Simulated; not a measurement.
Final energies of [H7Si3]+ in kcal/mol relative to the state "singlet", each level at its own relaxed geometry (unnamed code in def2-TZVP; open shells unrestricted; singlets unrestricted at PBE, unrestricted at r2SCAN, unrestricted at B3LYP (VWN5), unrestricted at PBE0). A star marks a level that ends at another structure (bonds, symmetry or shape) than PBE0. These are local relaxations, not a global search.

The multiplicity alone is fixed; the levels may sit in different spatial states of the open shells.

The structure taken as zero, at PBE0/def2-TZVP:

```xyz
10

Si     2.1386     0.3404     0.2186
Si     0.0370    -0.4478    -0.5107
Si    -2.1697    -0.0102     0.1997
H      2.7877    -0.9174     0.6654
H      1.9152     1.3231     1.2974
H      2.7458     0.8971    -1.0134
H      0.1219    -1.3816    -1.6658
H     -2.8170    -1.3396     0.2726
H     -2.6553     0.8093    -0.9410
H     -2.1043     0.7269     1.4773
```
Charge +1, spin multiplicity 1.

Some of these ends are very flat (a mode under 20 cm⁻¹), so their symmetry is not resolved and earns no star.

```csv
state,ends at PBE0 as,PBE,r2SCAN,B3LYP (VWN5),PBE0
singlet,bonds of the start (C1),0.0,0.0,0.0,0.0
triplet,bonds of the start (C1),36.5,34.1,39.9*,…
```

Problem. Estimate the withheld PBE0 energies.

Solution. 
- triplet, PBE0: 37.3

* triplet, B3LYP (VWN5): same bonds (Cs); against PBE0: another conformation, H–Si–Si–Si torsions 56/60/64/68/174/178° against 40/46/77/83/159/164°.
